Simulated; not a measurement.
Reactions of CH$_{5}$GaSeSi (`[SiH3][CH]1[GaH][Se]1`).

Program: an electronic-structure code. Geometries: PBE0-D4/def2-TZVP. ΔE: electronic, gas phase. CCSD(T)/CBS adds triple-zeta CCSD(T) − MP2 to the extrapolated MP2 energy (def2 sets, frozen cores). This one scheme is used for every species, atoms too. For atomizations the MP2-based limit and the directly extrapolated one differ by several kJ/mol either way, and by 10 to 25 for some Ge, Se and Sn compounds, so smaller differences from it don't rank the levels. Open shells (•) are unrestricted, without spin–orbit coupling. Spin–orbit coupling would lower the free atoms: a little for C, Si; clearly for Ga, Se. def2 core potentials past Kr. For As, Ga, Ge, Se, Te outer-core shells are correlated without core-valence functions, so the limit isn't a true one: a few kJ/mol of doubt a bond, and 10 to 20 or more in all where bonds break to atoms. Scalar relativity is left out up to krypton. One conformer a species, not always the lowest.

```tsv
reaction	CCSD/CBS(def2) (kJ/mol)	HF/CBS(def2) (kJ/mol)
`[SiH3][CH]1[GaH][Se]1` + `O=C[TeH]` → `O=C[Te][SiH3]` + `[CH2]1[GaH][Se]1`	-42	-40
`[SiH3][CH]1[GaH][Se]1` + H₂ → `[CH2]1[GaH][Se]1` + SiH₄	-7	-32
`[SiH3][CH]1[GaH][Se]1` + `[OH][Al]([F])[F]` → `[F][Al]([F])[O][SiH3]` + `[CH2]1[GaH][Se]1`	-93	-123
`[SiH3][CH]1[GaH][Se]1` + `N=[C](O)[GaH2]` → `O/[C]([GaH2])=N/[SiH3]` + `[CH2]1[GaH][Se]1`	-43	-45
`[SiH3][CH]1[GaH][Se]1` + H–F → `F[CH]1[GaH][Se]1` + SiH₄	119	95
`[SiH3][CH]1[GaH][Se]1` → `[CH2]1[GaH][Se]1` + `[SiH2]`	249	229
`[SiH3][CH]1[GaH][Se]1` + `[OH][GeH]([F])[F]` → `[F][GeH]([F])[O][SiH3]` + `[CH2]1[GaH][Se]1`	-83	-109
`[SiH3][CH]1[GaH][Se]1` → C• + Ga• + 5 H• + Se• + Si•	2629	1899
`[SiH3][CH]1[GaH][Se]1` + `[SiH3]C[AsH2]` → `[SiH3]C[AsH][SiH3]` + `[CH2]1[GaH][Se]1`	-9	-8
`[SiH3][CH]1[GaH][Se]1` + `CN[SiH2]Cl` → `CN([SiH3])[SiH2]Cl` + `[CH2]1[GaH][Se]1`	-34	-40
```

Problem. Give the CCSD(T)/CBS values in the same order. (An estimate is asked.)

Solution. The calculation gave: -43, -1, -88, -44, 119, 255, -79, 2678, -8, -33 kJ/mol.

Largest T1 diagnostic: 0.016, for `O=C[TeH]`.

Wall-clock times of runs on species here (2 to 13 atoms): PBE0-D4/def2-TZVP relaxation (19 runs), 0.15 s to 1.7 min each; PBE0-D4/def2-TZVP vibrational analysis (15 runs), 0.15 s to 3.5 min each. They ran on 2 to 4 threads of various AMD EPYC and Arm Neoverse processors (where recorded). Some hosts were shared, so the times are rough. The program was a development build.
